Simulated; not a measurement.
Neutral copper, 29 electrons, occupied as [Ar] 3d8.5 4s1 4p1.5 (fractional occupations, a model configuration). Calculated with a radial shooting solver on a logarithmic mesh with Libxc functionals: scalar-relativistic Kohn-Sham, BLYP, spin-unpolarised, spherical densities, finite nucleus; Fermi nuclear charge, rms radius 3.8823 fm.

Normalised radial functions P(r) = r R(r), r in bohr:

| r | 2s | 2p | 4p |
|---|---|---|---|
| 0.007107 | 0.5702 | 0.0355 | 0.0025 |
| 0.009403 | 0.6978 | 0.0593 | 0.0042 |
| 0.01244 | 0.8328 | 0.0981 | 0.0070 |
| 0.01659 | 0.9626 | 0.1626 | 0.0116 |
| 0.02196 | 1.0517 | 0.2613 | 0.0186 |
| 0.02905 | 1.0620 | 0.4107 | 0.0292 |
| 0.03875 | 0.9330 | 0.6336 | 0.0447 |
| 0.05127 | 0.6145 | 0.9277 | 0.0648 |
| 0.06784 | 0.0748 | 1.2899 | 0.0884 |
| 0.09048 | -0.6730 | 1.6886 | 0.1114 |
| 0.1197 | -1.4439 | 2.0107 | 0.1225 |
| 0.1584 | -2.0179 | 2.1438 | 0.1088 |
| 0.2113 | -2.1547 | 1.9760 | 0.0555 |
| 0.2795 | -1.7812 | 1.5208 | -0.0343 |
| 0.3698 | -1.1152 | 0.9309 | -0.1364 |
| 0.4933 | -0.4882 | 0.4153 | -0.2032 |
| 0.6527 | -0.1445 | 0.1302 | -0.1808 |
| 0.8636 | -0.0256 | 0.0255 | -0.0583 |
| 1.152 | -0.0022 | 0.0026 | 0.1382 |
| 1.524 | -0.0001 | 0.0001 | 0.3387 |
| 2.016 | 0.0000 | 0.0000 | 0.4893 |
| 2.689 | 0.0000 | 0.0000 | 0.5484 |
| 3.558 | 0.0000 | 0.0000 | 0.5016 |
| 4.708 | 0.0000 | 0.0000 | 0.3782 |
| 6.28 | 0.0000 | 0.0000 | 0.2252 |
| 8.309 | 0.0000 | 0.0000 | 0.1040 |
| 10.99 | 0.0000 | 0.0000 | 0.0347 |

2s: eigenvalue -1074.8 eV, 1 radial node at r = 0.0700 bohr, <r> = 0.235 bohr, 90 % of the charge inside 0.364 bohr. 2p: eigenvalue -929.50 eV, 0 radial nodes, <r> = 0.206 bohr, 90 % of the charge inside 0.338 bohr. 4p: eigenvalue -2.631 eV, 2 radial nodes at r = 0.254, 0.948 bohr, <r> = 3.60 bohr, 90 % of the charge inside 5.74 bohr.

Run time: the calculation behind this needed 0.11 s on one thread (processor not recorded).
